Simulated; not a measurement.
The numbers below are computed, except where a source is named.
All-electron atom: the europium ion Eu3+ in [Kr] 4d10 4f8 5s2 5p4 (not the ground configuration). Code: a radial shooting solver on a logarithmic mesh with Libxc functionals. Model: scalar-relativistic Kohn-Sham, r2SCAN, spin-polarised, spherical densities, finite nucleus; open shells are filled with parallel spins first (spin-orbit coupling, left out, can overturn this in heavy ions); meta-GGA in the generalised Kohn-Sham scheme; Fermi nuclear charge, rms radius 5.1115 fm.

Radial electron density D(r) = 4 pi r^2 rho(r):

| r (bohr) | D(r) (e/bohr) | spin D(r) |
|---|---|---|
| 0.002429 | 15.61 | 0.000101 |
| 0.002806 | 19.22 | 0.000137 |
| 0.003214 | 23.24 | 0.000186 |
| 0.003712 | 28.18 | 0.000260 |
| 0.004253 | 33.50 | 0.000363 |
| 0.004912 | 39.81 | 0.000526 |
| 0.005627 | 46.31 | 0.000756 |
| 0.006447 | 53.17 | 0.00110 |
| 0.007445 | 60.58 | 0.00165 |
| 0.00853 | 67.35 | 0.00244 |
| 0.009851 | 73.83 | 0.00371 |
| 0.01129 | 78.82 | 0.00548 |
| 0.01303 | 82.41 | 0.00823 |
| 0.01493 | 83.87 | 0.0120 |
| 0.01711 | 83.40 | 0.0172 |
| 0.01976 | 81.10 | 0.0246 |
| 0.02264 | 77.99 | 0.0338 |
| 0.02614 | 75.01 | 0.0458 |
| 0.02995 | 73.93 | 0.0586 |
| 0.03459 | 76.00 | 0.0724 |
| 0.03963 | 81.60 | 0.0833 |
| 0.0454 | 90.19 | 0.0887 |
| 0.05244 | 100.4 | 0.0845 |
| 0.06008 | 108.2 | 0.0686 |
| 0.06938 | 111.3 | 0.0403 |
| 0.07949 | 107.8 | 0.0100 |
| 0.0918 | 98.70 | -0.00977 |
| 0.1052 | 89.05 | 0.00355 |
| 0.1205 | 83.22 | 0.0675 |
| 0.1392 | 84.44 | 0.204 |
| 0.1594 | 91.08 | 0.395 |
| 0.1841 | 97.35 | 0.658 |
| 0.2109 | 95.57 | 0.980 |
| 0.2436 | 82.62 | 1.45 |
| 0.2791 | 64.12 | 2.12 |
| 0.3198 | 47.77 | 3.05 |
| 0.3693 | 39.97 | 4.26 |
| 0.4231 | 41.77 | 5.44 |
| 0.4886 | 46.80 | 6.32 |
| 0.5598 | 47.67 | 6.61 |
| 0.6465 | 41.85 | 6.36 |
| 0.7407 | 32.49 | 5.87 |
| 0.8486 | 23.29 | 5.41 |
| 0.9801 | 16.32 | 5.05 |
| 1.123 | 12.42 | 4.71 |
| 1.297 | 9.830 | 4.17 |
| 1.486 | 7.725 | 3.41 |
| 1.716 | 5.448 | 2.43 |
| 1.966 | 3.444 | 1.53 |
| 2.252 | 1.881 | 0.829 |
| 2.601 | 0.8330 | 0.361 |
| 2.98 | 0.3252 | 0.137 |
| 3.441 | 0.09990 | 0.0398 |
| 3.943 | 0.02759 | 0.00996 |
| 4.553 | 0.005933 | 0.00174 |
| 5.217 | 0.001184 | 0.000226 |

D(r) has 4 maxima, at r = 0.0154, 0.0688, 0.193, 0.534 bohr, and minima at 0.0297, 0.126, 0.381 bohr, inside which lie 1.95, 11.14, 29.31 electrons.

The run behind this took 0.23 s of wall time on one thread (processor not recorded).
